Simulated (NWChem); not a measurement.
```csv
,SMILES,formula,geometry optimised at
A,C=[CH][AlH][Br],C2H4AlBr,B3LYP/6-31G* (spherical d)
B,C[Si](C)(C)C,C4H12Si,PBE0/def2-SVP
C,[CH3][GeH]([F])[F],CH4F2Ge,PBE0/def2-SVP
D,C[S][Be][SeH],CH4BeSSe,PBE0/def2-SVP
```

Rank by dipole moment, lowest first, as NWChem gives it at B3LYP/STO-3G. Flexible species stand in one conformer each, which need not be the lowest.

B (0.00 D), C (1.23 D), D (1.72 D), A (2.05 D)
